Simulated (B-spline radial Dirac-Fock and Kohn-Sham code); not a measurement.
The L2-M23M23 Auger spectrum of Md²⁺

System: mendelevium as Md²⁺ in the configuration [Rn] 5f13, inside a Watson sphere of charge -2 and radius 3 Å (a model of the Madelung potential; inside it an electron's potential energy is raised by 9.6 eV).

Level of theory: Dirac-Fock ΔSCF + Breit + QED; an atomic code on a B-spline grid. The two-hole levels come from diagonalising the Coulomb interaction among the jj configurations; intensities are independent-particle Coulomb rates. Kinetic energies are from the vacuum level. Electron correlation is not included. Open outer shells are spectators and are not coupled to the holes.

```
kinetic energy (eV)  J  leading jj holes (weight)  leading LS term (weight)  intensity (%)
            13288.1  0                M2M2 (1.00)                ³P0 (0.66)           30.7
            14752.4  2                M2M3 (1.00)                ¹D2 (0.67)           46.7
            14765.9  1                M2M3 (1.00)                ³P1 (1.00)           21.7
            16186.7  0                M3M3 (1.00)                ¹S0 (0.66)            0.5
            16214.3  2                M3M3 (1.00)                ³P2 (0.67)            0.4
```

The strongest line, by its leading LS label ¹D2, lies at 14752.4 eV. The mean weight of the leading component is 1.00 in jj and 0.73 in LS coupling, so jj labels describe these levels better.

Values without a named source are computed, but for edge energies of neutral atoms, which are taken from tables.
